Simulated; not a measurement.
C$_{2}$H$_{7}$GaO$_{2}$S (`C[O][Ga]([SH])[O]C`) at its PBE0-D4/def2-TZVP geometry, where that method's forces vanish. Charge 0, multiplicity 1.

```csv
atom,x (Å),y (Å),z (Å)
C1,-2.304,-0.498,0.857
O2,-1.148,0.005,1.492
Ga3,0.369,0.260,0.619
S4,2.127,1.041,1.654
O5,0.386,-0.149,-1.107
C6,1.518,0.006,-1.926
H7,-3.117,0.229,0.948
H8,-2.153,-0.712,-0.206
H9,-2.617,-1.424,1.351
H10,1.456,1.108,2.817
H11,1.307,0.729,-2.721
H12,1.769,-0.952,-2.393
H13,2.406,0.356,-1.383
```

Problem. For each bond, give half the difference of the two atoms' forces along it (eV/Å; positive pushes the atoms apart) under PBE-D4, r2SCAN-D4, B3LYP-D4, ωB97M-V in def2-TZVPP. (Estimate.)

Solution. The program gave:
```
  bond  length (Å)  PBE-D4  r2SCAN-D4  B3LYP-D4  ωB97M-V
 C1–O2       1.411    0.26       0.32      0.27     0.29
 C1–H7       1.095    0.09      -0.06     -0.10    -0.12
 C1–H8       1.095    0.04      -0.08     -0.09    -0.09
 C1–H9       1.095    0.09      -0.06     -0.10    -0.12
O2–Ga3       1.769    0.21      -0.04      0.04    -0.04
Ga3–S4       2.185   -0.02      -0.03      0.06    -0.05
Ga3–O5       1.774    0.21      -0.04      0.06    -0.02
S4–H10       1.345    0.25       0.02     -0.02    -0.09
 O5–C6       1.406    0.25       0.32      0.27     0.30
C6–H11       1.095    0.09      -0.06     -0.10    -0.12
C6–H12       1.095    0.09      -0.06     -0.10    -0.12
C6–H13       1.098    0.05      -0.07     -0.09    -0.09
```

B3LYP here is the variant with VWN-RPA as its local correlation; programs differ in this.

Wall times of runs on this molecule (13 atoms): r2SCAN-D4/def2-TZVPP single point, 3.7 s; PBE-D4/def2-TZVPP single point, 4.1 s; PBE0-D4/def2-TZVPP single point, 4.4 s; B3LYP-D4/def2-TZVPP single point, 7 s; wB97M-V/def2-TZVPP single point, 11 s; PBE0-D4/def2-TZVP relaxation, 32 s. They ran on one NVIDIA H100 GPU, with 2 threads of AMD EPYC 7R13. The hosts and some GPUs were shared with other jobs. The program was a development build.
